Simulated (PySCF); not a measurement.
Work out the structure from these simulated measurements.

Formula: C2H3BCl3N.

| Item | Value |
| --- | --- |
| 1H NMR | chemical shifts (computed TMS as zero) by class: 3.38 (3 H) ppm [GIAO PBE0/pcSseg-1] |
| Triplet | lowest triplet excitation (Tamm–Dancoff): 5.67 eV [TDA wB97X-D/def2-SVPD] |
| Rotational structure | rotational constants A, B, C: 1.520, 0.895, 0.895 GHz [PBE0-D3(BJ)/def2-SVP] |
| 13C NMR | chemical shifts (computed TMS as zero) by class: 129.9 (1 C), 26.2 (1 C) ppm [GIAO PBE0/pcSseg-1] |
| XPS | B1s 198.5, Cl2p3/2 205.3 (×3), C1s 294.1, C1s 294.5, N1s 408.0, Cl1s 2827.9 (×3) eV [ΔSCF SCAN, pcX-2 on the ionised atom, pcseg-1 elsewhere, spin-free X2C, 2p3/2 from a spin–orbit splitting computed afterwards within the 2p shell] |
| Polarisability | 89.3 au [wB97X-D/def2-SVPD] |

Gas-phase values; electronic properties from PySCF, density fitting. Levels stand in brackets. Geometry: PBE0-D3(BJ)/def2-SVP; no solvent, vibrations or thermal averaging. NMR values are class means; diastereotopic atoms form classes of their own.

Q: Propose a structure and show how it fits.

A: 2 carbons fall into 2 classes; from least to most shielded: carbon bonded to B and N (129.9 ppm), carbon bonded to N and 3 H (26.2 ppm). All hydrogens form one class (3.38 ppm): hydrogen on carbon. The core levels belong to: B1s 198.5 eV, boron bonded to C and 3 Cl; Cl2p3/2 205.3 eV, chlorine bonded to B; C1s 294.1 eV, carbon bonded to B and N; C1s 294.5 eV, carbon bonded to N and 3 H; N1s 408.0 eV, nitrogen bonded to 2 C; Cl1s 2827.9 eV, chlorine bonded to B. One atom of each topological class was ionised and stands for its class. By its constants the optimised geometry is a nearly prolate symmetric top. Structure: B(CNMe)Cl3 (`C[N+]#[C-]->B(Cl)(Cl)Cl`). The assignments are read from this structure; whether some other isomer fits the data as well wasn't checked.

Time and hardware: 4 timed runs behind this (inputs of 10 atoms) took 54 s to 3.5 min of wall time each, on one thread of AMD EPYC. For example: PBE0/pcSseg-1 NMR shielding, 54 s; TDDFT wB97X-D/def2-SVPD, 70 s; PBE0-D3(BJ)/def2-SVP geometry optimisation, 3.5 min. This isn't a like-for-like benchmark. The hosts were shared with other jobs, which can slow a run.
